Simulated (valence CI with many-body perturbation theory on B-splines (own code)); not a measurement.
**Fm⁶⁷⁺: electric-dipole lines**

Level of theory: relativistic CI+MBPT: five valence electrons over a frozen Dirac-Fock core [Ar] 3d10, a basis of 9 s, 9 p, 8 d, 6 f, 3 g, 1 h functions for each j, with the one-electron correlation potential Σ1, the two-electron term Σ2, the three-electron term Σ3, Breit, model QED; selected CI, second order for the rest (own B-spline code, finite nucleus).

The last digits are not significant, and no measured levels were compared; by estimate large intervals hold to a few tenths of a per cent, small ones and those within an open d or f shell to about a per cent. Among the levels kept, up to 540 cm⁻¹ of a level comes from second order outside the variational space, and about a tenth of that is noise between levels of different J, which matters for small intervals.

Lines 1 to 50 of 221 in falling wavelength, among levels below 1130.7 eV, chosen from the strongest by gf and those to the six lowest levels. Wavelengths and rates use the calculated energies. Electric multipoles are in the length gauge, E1 and E2 with the static RPA response of the core. Weak lines are less certain than strong ones. Lines between different terms over intervals too small for the method are left out, as are lines whose strength nearly cancels.

Levels are named by their leading jj configuration (3d3/2^4 stands for four electrons in 3d with j = 3/2), which in mixed levels can hold well under half, so a name can repeat and another be missing. Letters in brackets count levels of one name in rising energy.

```csv
λ vac (Å),Upper,Lower,A (s⁻¹),S (a.u.) with core polarisation,S without
101.1,(4s^2 4p1/2 4p3/2^2) J=3/2,(4s^2 4p1/2^2 4d5/2) J=5/2,2.78e+06,5.67e-06,6.05e-06
95.07,(4s^2 4p1/2 4p3/2^2) J=5/2,(4s^2 4p1/2^2 4d5/2) J=5/2,8.50e+06,2.16e-05,2.29e-05
89.52,(4s 4p1/2^2 4p3/2 4d3/2) J=5/2 [a],(4s^2 4p1/2 4p3/2 4d3/2) J=3/2 [b],7.80e+09,1.66e-02,1.74e-02
82.28,(4s 4p1/2^2 4p3/2 4d3/2) J=7/2,(4s^2 4p1/2 4p3/2 4d3/2) J=5/2 [b],2.06e+10,4.53e-02,4.76e-02
77.46,(4s 4p1/2^2 4p3/2 4d3/2) J=3/2 [b],(4s^2 4p1/2 4p3/2 4d3/2) J=1/2 [b],8.03e+09,7.37e-03,7.75e-03
76.95,(4s 4p1/2^2 4p3/2 4d3/2) J=3/2 [b],(4s^2 4p1/2 4p3/2 4d3/2) J=3/2 [b],1.85e+10,1.66e-02,1.75e-02
76.28,(4s 4p1/2^2 4p3/2 4d5/2) J=9/2,(4s^2 4p1/2 4p3/2 4d5/2) J=9/2,2.29e+10,5.01e-02,5.28e-02
76.01,(4s 4p1/2^2 4p3/2 4d5/2) J=7/2 [a],(4s^2 4p1/2 4p3/2 4d5/2) J=7/2 [b],1.44e+10,2.49e-02,2.62e-02
75.09,(4s 4p1/2^2 4p3/2 4d3/2) J=5/2 [a],(4s^2 4p1/2 4p3/2 4d3/2) J=7/2,6.75e+09,8.47e-03,8.91e-03
74.82,(4s 4p1/2^2 4p3/2 4d5/2) J=7/2 [a],(4s^2 4p1/2 4p3/2 4d5/2) J=5/2 [b],2.02e+10,3.34e-02,3.51e-02
74.22,(4s 4p1/2^2 4p3/2^2) J=5/2,(4s^2 4p1/2 4p3/2^2) J=5/2,2.58e+10,3.12e-02,3.29e-02
73.53,(4s 4p1/2^2 4p3/2 4d3/2) J=1/2 [b],(4s^2 4p1/2 4p3/2 4d3/2) J=1/2 [b],2.60e+10,1.02e-02,1.07e-02
72.19,(4s 4p1/2^2 4p3/2 4d5/2) J=9/2,(4s^2 4p1/2 4p3/2 4d5/2) J=7/2 [a],4.20e+10,7.80e-02,8.21e-02
72.02,(4s 4p1/2^2 4p3/2 4d3/2) J=5/2 [a],(4s^2 4p1/2 4p3/2 4d3/2) J=3/2 [a],1.03e+10,1.14e-02,1.20e-02
71.89,(4s 4p1/2^2 4p3/2 4d3/2) J=5/2 [b],(4s^2 4p1/2 4p3/2 4d3/2) J=5/2 [b],1.98e+10,2.17e-02,2.29e-02
71.85,(4s 4p1/2^2 4p3/2 4d5/2) J=5/2 [a],(4s^2 4p1/2 4p3/2 4d5/2) J=5/2 [a],3.25e+10,3.57e-02,3.75e-02
71.66,(4s 4p1/2^2 4p3/2 4d3/2) J=3/2 [a],(4s^2 4p1/2 4p3/2 4d3/2) J=3/2 [a],2.50e+10,1.82e-02,1.91e-02
71.57,(4s 4p1/2^2 4p3/2 4d5/2) J=7/2 [b],(4s^2 4p1/2 4p3/2 4d5/2) J=7/2 [b],1.18e+10,1.71e-02,1.80e-02
71.44,(4s 4p1/2^2 4p3/2 4d3/2) J=7/2,(4s^2 4p1/2 4p3/2 4d3/2) J=7/2,3.32e+10,4.78e-02,5.03e-02
71.43,(4s 4p1/2^2 4p3/2 4d3/2) J=1/2 [a],(4s^2 4p1/2 4p3/2 4d3/2) J=1/2 [a],3.85e+10,1.38e-02,1.46e-02
71.43,(4s 4p1/2^2 4p3/2 4d3/2) J=1/2 [a],(4s^2 4p1/2 4p3/2 4d3/2) J=3/2 [a],1.71e+10,6.17e-03,6.48e-03
71.40,(4s 4p1/2^2 4p3/2 4d3/2) J=5/2 [a],(4s^2 4p1/2 4p3/2 4d3/2) J=5/2 [a],3.21e+10,3.46e-02,3.64e-02
71.04,(4s 4p1/2^2 4p3/2 4d3/2) J=3/2 [a],(4s^2 4p1/2 4p3/2 4d3/2) J=5/2 [a],2.69e+10,1.91e-02,2.01e-02
70.90,(4s 4p1/2^2 4p3/2^2) J=5/2,(4s^2 4p1/2 4p3/2^2) J=3/2,3.66e+10,3.87e-02,4.07e-02
70.64,(4s 4p1/2^2 4p3/2 4d5/2) J=5/2 [a],(4s^2 4p1/2 4p3/2 4d5/2) J=3/2 [a],4.15e+10,4.34e-02,4.56e-02
70.51,(4s 4p1/2^2 4p3/2 4d5/2) J=7/2 [b],(4s^2 4p1/2 4p3/2 4d5/2) J=5/2 [b],1.91e+10,2.65e-02,2.78e-02
69.88,(4s 4p1/2^2 4p3/2 4d5/2) J=1/2,(4s^2 4p1/2 4p3/2 4d5/2) J=3/2 [b],6.89e+10,2.32e-02,2.44e-02
69.27,(4s 4p1/2^2 4p3/2 4d5/2) J=3/2 [b],(4s^2 4p1/2 4p3/2 4d5/2) J=1/2,3.65e+10,2.39e-02,2.51e-02
68.90,(4s 4p1/2^2 4p3/2^2) J=1/2,(4s^2 4p1/2 4p3/2^2) J=1/2,8.29e+10,2.68e-02,2.81e-02
68.87,(4s^2 4p1/2 4d3/2^2) J=3/2,(4s^2 4p1/2 4p3/2 4d5/2) J=5/2 [a],2.77e+10,1.79e-02,1.88e-02
68.51,(4s 4p1/2^2 4p3/2 4d5/2) J=3/2 [b],(4s^2 4p1/2 4p3/2 4d5/2) J=3/2 [b],4.89e+10,3.10e-02,3.26e-02
68.21,(4s 4p1/2^2 4p3/2^2) J=3/2,(4s^2 4p1/2 4p3/2^2) J=1/2,8.81e+07,5.52e-05,5.73e-05
68.09,(4s 4p1/2^2 4p3/2 4d3/2) J=7/2,(4s^2 4p1/2 4p3/2 4d3/2) J=5/2 [a],7.30e+09,9.10e-03,9.57e-03
67.41,(4s 4p1/2^2 4p3/2 4d5/2) J=3/2 [a],(4s^2 4p1/2 4p3/2 4d5/2) J=5/2 [a],3.40e+10,2.06e-02,2.16e-02
67.16,(4s 4p1/2^2 4p3/2 4d5/2) J=7/2 [a],(4s^2 4p1/2 4p3/2 4d5/2) J=9/2,2.69e+10,3.21e-02,3.38e-02
65.72,(4s 4p1/2^2 4p3/2 4d5/2) J=5/2 [b],(4s^2 4p1/2 4p3/2 4d5/2) J=7/2 [b],8.44e+10,7.09e-02,7.45e-02
64.83,(4s 4p1/2^2 4p3/2 4d5/2) J=5/2 [b],(4s^2 4p1/2 4p3/2 4d5/2) J=5/2 [b],2.98e+10,2.41e-02,2.53e-02
64.40,(4s 4p1/2^2 4p3/2^2) J=3/2,(4s^2 4p1/2 4p3/2^2) J=5/2,9.66e+10,5.09e-02,5.35e-02
63.97,(4s 4p1/2^2 4p3/2 4d5/2) J=7/2 [a],(4s^2 4p1/2 4p3/2 4d5/2) J=7/2 [a],1.25e+10,1.30e-02,1.36e-02
63.66,(4s 4p1/2^2 4p3/2 4d5/2) J=7/2 [b],(4s^2 4p1/2 4p3/2 4d5/2) J=9/2,6.35e+10,6.47e-02,6.80e-02
63.66,(4s 4p1/2^2 4p3/2 4d3/2) J=3/2 [b],(4s^2 4p1/2 4p3/2 4d3/2) J=1/2 [a],1.51e+10,7.70e-03,8.09e-03
63.48,(4s 4p1/2^2 4p3/2 4d3/2) J=5/2 [b],(4s^2 4p1/2 4p3/2 4d3/2) J=7/2,9.24e+10,7.00e-02,7.35e-02
63.17,(4s 4p1/2^2 4p3/2 4d3/2) J=3/2 [b],(4s^2 4p1/2 4p3/2 4d3/2) J=5/2 [a],5.11e+10,2.54e-02,2.67e-02
62.46,(4s 4p1/2^2 4p3/2^2) J=1/2,(4s^2 4p1/2 4p3/2^2) J=3/2,5.32e+08,1.28e-04,1.33e-04
61.89,(4s 4p1/2^2 4p3/2^2) J=3/2,(4s^2 4p1/2 4p3/2^2) J=3/2,3.22e+10,1.50e-02,1.58e-02
61.47,(4s 4p1/2^2 4p3/2 4d5/2) J=3/2 [b],(4s^2 4p1/2 4p3/2 4d5/2) J=5/2 [a],1.95e+10,8.94e-03,9.38e-03
61.27,(4s 4p1/2^2 4p3/2 4d3/2) J=5/2 [b],(4s^2 4p1/2 4p3/2 4d3/2) J=3/2 [a],8.34e+09,5.68e-03,5.95e-03
60.98,(4s 4p1/2^2 4p3/2 4d3/2) J=1/2 [b],(4s^2 4p1/2 4p3/2 4d3/2) J=3/2 [a],7.35e+10,1.65e-02,1.73e-02
60.79,(4s 4p1/2^2 4p3/2 4d5/2) J=7/2 [b],(4s^2 4p1/2 4p3/2 4d5/2) J=7/2 [a],2.96e+10,2.63e-02,2.76e-02
55.79,(4s 4p1/2^2 4p3/2 4d3/2) J=5/2 [a],(4s 4p1/2^2 4p3/2^2) J=3/2,1.49e+10,7.68e-03,8.06e-03
```

The calculation behind this took 3.4 min on one thread of Arm Neoverse V2. The host was shared with other jobs, which can slow a run.
